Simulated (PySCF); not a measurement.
# Unknowns

Calculated, not measured (PySCF): GFN2-xTB geometry, shieldings: GIAO PBE0/pcSseg-1. No solvent, no relativistic terms, rapidly exchanging positions averaged, a single conformation.

References, each an isolated molecule treated in the same way: 1H and 13C vs TMS. Where no couplings were computed, multiplicities follow the n + 1 count of equivalent neighbours, and m marks all less simple cases (inequivalent or close neighbours, rings, F or P nearby). Acid and N–H amide carbonyl carbons lie up to 10 ppm further downfield in solution (hydrogen bonding). Shifts are as computed. Against solution values, carbons near 30 ppm lie about +3 ppm off and those near 130 ppm about +5 ppm. Of 1211 compounds with measured shifts, 218 miss one by over three times the rms of a fit or turn the order of signals round; such compounds aren't used in these exercises. OH and NH positions are gas-phase values without hydrogen bonding to other molecules.

Q: C7H8O. 1H NMR (400 MHz, computed): δ 6.19 (m, 1H), 6.04 (m, 1H), 5.85 (m, 1H), 4.85 (br s, 1H), 4.41 (br s, 1H), 3.71 (s, 3H). 13C{1H} NMR (computed): δ 154.5 (C), 136.2 (CH2), 124.6 (CH), 98.1 (C), 97.5 (CH2), 94.8 (C), 55.9 (CH3). What is it?

A: `InChI=1S/C7H8O/c1-4-5-6-7(2)8-3/h4H,1-2H2,3H3`. Rings plus π bonds: 4 (no ring in the answer). 7 carbon signals for 7 carbons: no two carbons are equivalent. Carbon types of the structure: 3 × C, 1 × CH, 2 × CH2, 1 × CH3, which accounts for all hydrogens. δC 154.5: alkene carbon bearing oxygen; an sp2 carbon further deshielded by the attached heteroatom. δC 136.2: terminal =CH2 carbon; the olefinic region. δC 124.6: alkene CH; an sp2 carbon of a C=C bond. δC 97.5: β carbon of an enol-ether or enamine type C=C; the O or N lone pair pushes π density onto this β carbon and shields it.

This is the structure that produced the data.

Q: C6H13NO2Si. 1H NMR (600 MHz, computed): δ 5.03 (m, 1H), 4.50 (m, 2H), 4.50 (br s, 1H), 3.38 (m, 2H), 2.00 (s, 3H), 0.95 (m, 2H), 0.91 (m, 2H). 13C{1H} NMR (computed): δ 178.8 (C), 71.2 (CH2), 23.6 (CH3), 17.1 (CH2). Identify the compound.

A: SMILES C1OCC[SiH](NC(C)=O)C1. Rings plus π bonds: 2 (1 ring in the answer). 4 carbon signals for 6 carbons: some carbons are equivalent by symmetry or fast rotation. Carbon types of the structure: 1 × C, 4 × CH2, 1 × CH3, leaving 2 H on heteroatoms. δC 178.8: amide carbonyl carbon; lone-pair donation from the attached heteroatom keeps it upfield of a ketone carbonyl. δC 71.2: sp3 CH2 bonded to O; the inductive effect lowers its shielding. δH 4.50, 3.38: hydrogen on an sp3 CH2 bonded to O; its carbon carries O, hence the downfield position. δH 4.50: hydrogen on an amide-type nitrogen; exchangeable; this is the value without hydrogen bonding to other molecules.

This is the structure that produced the data.

Of two timed runs behind this (PBE0/pcSseg-1 NMR shielding; inputs of 16 to 23 atoms), the shorter needed 38 s of wall time and the longer 65 s, on one thread of Arm Neoverse N1 or Arm Neoverse V2. The hosts were shared with other jobs, which can slow a run.
